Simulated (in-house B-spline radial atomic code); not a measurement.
Radial electron density of Cm⁴⁺, [Rn] (5f5/2)6. Method: Dirac-Hartree-Fock, average of the jj configuration, Fermi nucleus of rms radius 5.81532 fm. Calculated with a B-spline radial code for spherical atoms.

Columns: r (bohr), 4πr²n(r) (electrons per bohr), bar.

```
0.000259    4.508 #
0.000322    6.211 #
0.000401    8.504 ##
0.000498    11.51 ###
0.000619    15.48 ####
 0.00077    20.67 #####
0.000958    27.37 ######
 0.00119    35.81 ########
 0.00148    46.36 ###########
 0.00184    59.14 ##############
 0.00229    74.23 #################
 0.00285    91.18 #####################
 0.00354    108.9 ##########################
  0.0044    126.2 ##############################
 0.00548    140.8 #################################
 0.00681    150.2 ###################################
 0.00847    152.6 ####################################
  0.0105    147.9 ###################################
  0.0131    139.1 #################################
  0.0163    133.1 ###############################
  0.0202    136.8 ################################
  0.0252    153.7 ####################################
  0.0313    175.9 #########################################
  0.0389    187.8 ############################################
  0.0484    178.5 ##########################################
  0.0602    158.2 #####################################
  0.0749    153.8 ####################################
  0.0931    173.3 #########################################
   0.116    183.5 ###########################################
   0.144    155.1 ####################################
   0.179    119.8 ############################
   0.223    122.8 #############################
   0.277    135.7 ################################
   0.344    109.3 ##########################
   0.428    65.51 ###############
   0.532    46.94 ###########
   0.662    43.29 ##########
   0.823     33.5 ########
    1.02    22.15 #####
    1.27     14.9 ###
    1.58    9.477 ##
    1.97     4.53 #
    2.45    1.448 
    3.04   0.2848 
    3.78  0.02991 
     4.7 0.001473 
    5.85 2.785e-05
```

On this grid the curve has 4 maxima, near 0.00847, 0.0389, 0.116, 0.277 bohr.

The 6p1/2 radial function P(r) = rR(r), positive near the nucleus, with its small component Q(r) (sign convention: Q ≈ (P' + κP/r)/2c):

```json
{"r (bohr)": "0.000208", "P": "0.003435", "Q": "0.009371"}
{"r (bohr)": "0.000322", "P": "0.005274", "Q": "0.01288"}
{"r (bohr)": "0.000498", "P": "0.007784", "Q": "0.01749"}
{"r (bohr)": "0.00077", "P": "0.01137", "Q": "0.02349"}
{"r (bohr)": "0.00119", "P": "0.01671", "Q": "0.03112"}
{"r (bohr)": "0.00184", "P": "0.02493", "Q": "0.04048"}
{"r (bohr)": "0.00285", "P": "0.03793", "Q": "0.0512"}
{"r (bohr)": "0.0044", "P": "0.05828", "Q": "0.06178"}
{"r (bohr)": "0.00681", "P": "0.08951", "Q": "0.06925"}
{"r (bohr)": "0.0105", "P": "0.1321", "Q": "0.06814"}
{"r (bohr)": "0.0163", "P": "0.1775", "Q": "0.05153"}
{"r (bohr)": "0.0252", "P": "0.1885", "Q": "0.01692"}
{"r (bohr)": "0.0389", "P": "0.09989", "Q": "-0.02365"}
{"r (bohr)": "0.0602", "P": "-0.1158", "Q": "-0.03933"}
{"r (bohr)": "0.0931", "P": "-0.2654", "Q": "-0.008826"}
{"r (bohr)": "0.144", "P": "-0.00371", "Q": "0.02682"}
{"r (bohr)": "0.223", "P": "0.3708", "Q": "0.008602"}
{"r (bohr)": "0.344", "P": "-0.04778", "Q": "-0.01946"}
{"r (bohr)": "0.532", "P": "-0.5491", "Q": "-0.002065"}
{"r (bohr)": "0.823", "P": "0.2344", "Q": "0.01272"}
{"r (bohr)": "1.27", "P": "0.9867", "Q": "0.00378"}
{"r (bohr)": "1.97", "P": "0.6198", "Q": "-0.001543"}
{"r (bohr)": "3.04", "P": "0.1247", "Q": "-0.0006269"}
{"r (bohr)": "4.7", "P": "0.005622", "Q": "-3.626e-05"}
```

Timing: the calculation behind this took 1.3 s of wall time on one thread (processor not recorded).
